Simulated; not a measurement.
Values are calculated unless marked as measured or tabulated.
Ir12+, configuration [Kr] 4d10 4f14 5s1 5p4 (not the ground configuration).

Level of theory: scalar-relativistic Kohn-Sham, PBE, spin-polarised, spherical densities, point nucleus; open shells are filled with parallel spins first (spin-orbit coupling, left out, can overturn this in heavy ions) (a radial shooting solver on a logarithmic mesh with Libxc functionals).

Energy parts (hartree):
total: -17781.6501
kinetic: 19778.5658
electron-nucleus: -43598.2667
Hartree: 6376.4017
exchange-correlation: -338.3510

Orbitals (lengths in bohr, moments of r in powers of bohr):
orbital,occ.,eigenvalue (hartree),<r>,<r^2>
1s up,1,-2806.391,0.01743,0.0004193
1s down,1,-2806.372,0.01743,0.0004193
2s up,1,-497.7256,0.07359,0.006414
2s down,1,-497.7152,0.07359,0.006414
2p up,3,-433.4333,0.06623,0.005362
2p down,3,-433.4193,0.06623,0.005362
3s up,1,-122.6035,0.1904,0.04144
3s down,1,-122.5922,0.1904,0.04144
3p up,3,-103.8055,0.1912,0.04241
3p down,3,-103.7931,0.1912,0.04241
3d up,5,-83.14736,0.1732,0.03512
3d down,5,-83.13496,0.1732,0.03512
4s up,1,-32.46658,0.4229,0.2018
4s down,1,-32.44424,0.4227,0.2016
4p up,3,-26.29553,0.4498,0.2299
4p down,3,-26.27068,0.4494,0.2295
4d up,5,-18.71972,0.4764,0.2622
4d down,5,-18.68790,0.4755,0.2609
5s up,1,-11.17761,0.9175,0.9367
5s down,0,-11.00517,0.9165,0.9357
4f up,7,-10.26415,0.5187,0.3235
4f down,7,-10.21645,0.5149,0.3182
5p up,3,-9.35447,1.011,1.139
5p down,1,-9.17851,1.013,1.145

The highest occupied level is 5p down at -249.76 eV. The configuration is held as typed, so some empty levels lie below it. Spin moment in Bohr magnetons: 3. The density falls to 0.001 e/bohr^3 at r = 2.14 bohr. Summed over all electrons, <r^2> = 15.12 bohr^2, which gives a Langevin (diamagnetic) susceptibility term of -12 x 10^-6 cm^3/mol.

Timing: the calculation behind this took 0.36 s of wall time on one thread (processor not recorded).
